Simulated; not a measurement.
The gradient vanishes at this geometry of GeH4 (charge +1), reached from a start meant as [GeH4]+.

```xyz
5

Ge     0.0132     0.2878    -0.7455
H     -0.2770    -1.1574    -1.1228
H     -0.2985    -0.2115     1.1861
H     -0.8409     0.3169     1.0335
H      1.4033     0.7642    -0.3512
```
Charge +1, spin multiplicity 2.

### Question
Minimum or saddle, according to frozen-core MP2/def2-TZVP, unrestricted as run?

### Answer
Minimum. Harmonic wavenumbers (cm⁻¹): 174, 588, 610, 735, 821, 1004, 2212, 2280, 4026. This is not the intended structure with four Ge–H bonds but a GeH2⁺···H2 complex (bonds Ge1–H2, Ge1–H5, H3–H4). Another minimum, GeH3⁺···H with one long Ge–H contact, reached from a different start, lies 79.6 kJ/mol higher at this level. At this point <S²> of the reference = 0.75.
